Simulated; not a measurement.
Reaction (substitution at a C–F bond): `OC(F)(F)[SiH3]` + H₂S → `OC(F)([SiH3])S` + H–F

Isolated molecules relaxed with PBE0-D4/def2-TZVP; ΔE leaves out vibrations. CCSD(T)/CBS is the MP2 limit (def2-TZVPP, def2-QZVPP) plus CCSD(T) − MP2 in def2-TZVPP, frozen cores. This one scheme is used for every species. Functionals use def2-TZVPP. B3LYP here is the variant with VWN-RPA as its local correlation; programs differ in this. Each species was taken in one conformer, which may not be the lowest.

Task: Is it downhill or uphill in electronic energy at CCSD(T)/CBS, and by how much? (Estimate.)

Result: Computed: Uphill: ΔE = +9.1 kJ/mol.

Task: What do these levels give: PBE-D4, B3LYP-D4, ωB97X-V, B2PLYP, PBE, r2SCAN, MP2/def2-TZVPP, SCS-MP2/def2-TZVPP, CCSD/def2-TZVPP, MP2/def2-QZVPP, MP2/CBS(def2), CCSD/CBS(def2)? (An estimate is asked.)

Result: the program gave: PBE-D4 13.1, B3LYP-D4 19.9, ωB97X-V 26.6, B2PLYP 23.0, PBE 19.4, r2SCAN 24.2, MP2/def2-TZVPP 6.9, SCS-MP2/def2-TZVPP 15.4, CCSD/def2-TZVPP 23.0, MP2/def2-QZVPP 1.8, MP2/CBS(def2) -1.8, CCSD/CBS(def2) 14.3 kJ/mol.

Largest T1 diagnostic among the species: 0.013.

In def2-TZVPP, CCSD(T) changes the Hartree–Fock value by −31.6 kJ/mol (the triples alone add −5.2 kJ/mol) and MP2 changes it by −42.5 kJ/mol. The D4 term adds −10.4 kJ/mol with B3LYP and −5.5 kJ/mol with PBE0; it sums over pairs of atoms, weighted by their polarisabilities, and B3LYP, whose exchange is more repulsive, gets the larger term.

Wall-clock times of runs on species here (2 to 10 atoms): PBE-D4/def2-TZVPP single point (4 runs), 0.2 to 2.2 s each; CCSD(T)/def2-TZVPP single point (4 runs), 0.25 s to 2 min each. They ran on 2 to 4 threads of Arm Neoverse V1 or Arm Neoverse V2 (where recorded). Some hosts were shared, so the times are rough. The program was a development build.
